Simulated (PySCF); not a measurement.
Method: core-valence-separated Tamm–Dancoff BHandHLYP/aug-pcX-1 (pcseg-1 on H) in PySCF, non-relativistic, gas phase, PBE0-D3(BJ)/def2-SVP geometry. No empirical shift is added; at this level the pattern usually sits a few eV under experiment.

Main lines of an unknown, eV (oscillator strength): C K: 284.9 (0.078), 285.6 (0.014), 285.8 (0.013), 286.0 (0.044), 286.2 (0.016); N K: 397.0 (0.054), 401.7 (0.006). Listed: the first five lines at most of each edge with a tenth or more of its strongest line's intensity; roots within 0.03 eV on the same or equivalent atoms are summed. Only the lowest roots were sought, and the top ones are left out.

Problem. Which candidate gives them?
A. `CC(=O)NC1CC1`
B. `COC1=NCCC1`
C. `CN(C(C=C)=O)C`
D. `CC(=O)N=C(C)C`

Solution. B. 

- `COC1=NCCC1`: C K: 284.9 (0.078), 285.6 (0.014), 285.8 (0.013), 286.0 (0.044), 286.2 (0.016); N K: 397.0 (0.054), 401.7 (0.006). First C line listed at 284.9 eV, hole on the C=N carbon (1s→π*); first N line listed at 397.0 eV, hole on the C=N nitrogen.
- `CC(=O)N=C(C)C`: C K: 283.3 (0.075), 284.3 (0.083), 285.6 (0.010), 285.6 (0.010), 285.7 (0.010); N K: 396.4 (0.052), 399.5 (0.012). First C line listed at 283.3 eV, hole on the imine carbon (1s→π*); first N line listed at 396.4 eV, hole on the imine nitrogen.
- `CC(=O)NC1CC1`: C K: 284.9 (0.084), 285.4 (0.010), 285.7 (0.014), 285.7 (0.023), 286.0 (0.044); N K: 400.2 (0.024), 400.3 (0.024), 402.2 (0.006), 402.8 (0.008). First C line listed at 284.9 eV, hole on the amide carbonyl carbon (1s→π*); first N line listed at 400.2 eV, hole on the amide nitrogen.
- `C=CC(=O)N(C)C`: C K: 281.9 (0.063), 282.5 (0.046), 284.7 (0.072), 286.0 (0.014), 286.1 (0.015); N K: 399.4 (0.021), 402.1 (0.013), 402.4 (0.009), 402.5 (0.003), 403.1 (0.006). First C line listed at 281.9 eV, hole on the terminal =CH2 carbon (1s→π*); first N line listed at 399.4 eV, hole on the amide nitrogen.

One conformer each; other structures than these candidates weren't tested.

Cost: 4 timed runs behind this (inputs of 16 atoms) took 28 to 35 s of wall time each, on one thread of various Arm Neoverse and Intel Xeon processors (where recorded). Some hosts were shared with other jobs, which can slow a run.
